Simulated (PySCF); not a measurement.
## $^{29}$Si chemical shifts

- PBE0/pcSseg-1 with gauge-including orbitals
- GFN2-xTB structure
- code: PySCF 2.14
- rapidly exchanging positions averaged, in vacuum, non-relativistic, a single conformation

Shieldings were converted by a linear fit to measured shifts: $^{29}$Si (scatter 8.9 ppm rms, 25.8 ppm with the 6 outliers that the fit left out vs TMS, solution or neat liquid). Occasional misses reach two or three times the rms, and more in compound classes unlike the fitted ones.

(1) Give the $^{29}$Si shifts of `CN(C)[Si@@H]1NC[Si@@H](O)N1`, `C=CC[Si@@H](N)OC`, `C=C[Si@@H](O)N(C)C`, `C[Si@H](O[SiH3])[Si@@H](C)P`.

(2) Match the shifts 3.1, -26.0, -52.7, -115.0 ppm to `O=C[C@@]1([SiH3])C[C@H]1C(Cl)(Cl)Cl`, `C=C(C)[Si@@H](Cl)SCCC`, `FC[C@]1(Cl)C=C[SiH2]1`, `C#C[Si@@H]1[C@H](C=O)[C@@H]1F`.

## Answers

(1) 
```
                                                            compound                                              environment  δ (ppm)
[CH3:1][N:2]([CH3:3])[Si@@H:4]1[NH:5][CH2:6][Si@@H:7]([OH:8])[NH:9]1  Si7: silicon bonded to C, N, O, H, in a 5-membered ring    -23.0
[CH3:1][N:2]([CH3:3])[Si@@H:4]1[NH:5][CH2:6][Si@@H:7]([OH:8])[NH:9]1      Si4: silicon bonded to 3 N, H, in a 5-membered ring    -31.5
                                                    C=CC[Si@@H](N)OC                             silicon bonded to C, N, O, H    -21.0
                                                  C=C[Si@@H](O)N(C)C                             silicon bonded to C, N, O, H    -32.8
             [CH3:1][Si@H:2]([O:3][SiH3:4])[Si@@H:5]([CH3:6])[PH2:7]                       Si2: silicon bonded to C, O, Si, H    -10.8
             [CH3:1][Si@H:2]([O:3][SiH3:4])[Si@@H:5]([CH3:6])[PH2:7]                            Si4: silicon bonded to O, 3 H    -44.0
             [CH3:1][Si@H:2]([O:3][SiH3:4])[Si@@H:5]([CH3:6])[PH2:7]                       Si5: silicon bonded to C, P, Si, H    -55.0
```

(2) 3.1: C=C(C)[Si@@H](Cl)SCCC (silicon bonded to C, Cl, S, H); -26.0: FC[C@]1(Cl)C=C[SiH2]1 (silicon bonded to 2 C, 2 H, in a 4-membered ring); -52.7: O=C[C@@]1([SiH3])C[C@H]1C(Cl)(Cl)Cl (silicon bonded to C, 3 H); -115.0: C#C[Si@@H]1[C@H](C=O)[C@@H]1F (silicon bonded to 3 C, H, in a 3-membered ring).

Cost: 8 timed runs behind this (PBE0/pcSseg-1 NMR shielding; inputs of 13 to 22 atoms) needed 42 s to 2.4 min of wall time each (median 52 s), on one thread of various Arm Neoverse and Intel Xeon processors. The hosts were shared with other jobs, which can slow a run.
